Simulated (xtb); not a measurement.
C2H10Si2, SMILES [SiH3]CC[SiH3]. All values are semi-empirical tight-binding results from xtb (GFN2-xTB unless named), good for trends rather than for accurate numbers. Geometry optimised at GFN2-xTB. One conformer was computed; it need not be the lowest.

Optimised geometry:

```xyz
14

Si     0.0517     2.3070    -0.0012
C     -0.5700     0.5098     0.0028
C      0.5700    -0.5098     0.0028
Si    -0.0517    -2.3070    -0.0012
H      0.8635     2.5351    -1.1995
H     -1.0915     3.2217     0.0021
H      0.8734     2.5378     1.1895
H     -1.2054     0.3372    -0.8688
H     -1.2028     0.3398     0.8768
H      1.2028    -0.3398     0.8768
H      1.2054    -0.3372    -0.8688
H     -0.8635    -2.5351    -1.1995
H      1.0915    -3.2217     0.0021
H     -0.8734    -2.5378     1.1895
```
Charge 0, spin multiplicity 1.

The point group as xtb finds it is C2h and the orbital gap is 5.19 eV. The dipole moment is 0.00 D and the zero-point energy comes out as 64.2 kcal/mol. The G − E(el) at 298.15 K (modified RRHO) comes out as 44.7 kcal/mol. The static polarisability (D4 model) comes out as 85.1 bohr³ and the solvation energy, GFN2-xTB/ALPB(water) comes out as 0.9 kcal/mol. The solvation energy, GFN2-xTB/ALPB(acetone) is -3.4 kcal/mol.

**Question.** Give the atomic charges and the Wiberg bond orders between heavy atoms. (An estimate is asked for; the answer gives what the named calculation found.)

**Answer.** charges (e) Si1 0.45, C2 -0.15, C3 -0.15, Si4 0.45, H5 -0.10, H6 -0.11, H7 -0.10, H8 0.01, H9 0.01, H10 0.01, H11 0.01, H12 -0.10, H13 -0.11, H14 -0.10. Bond orders Si1–C2 0.90, C2–C3 1.03, C3–Si4 0.90.
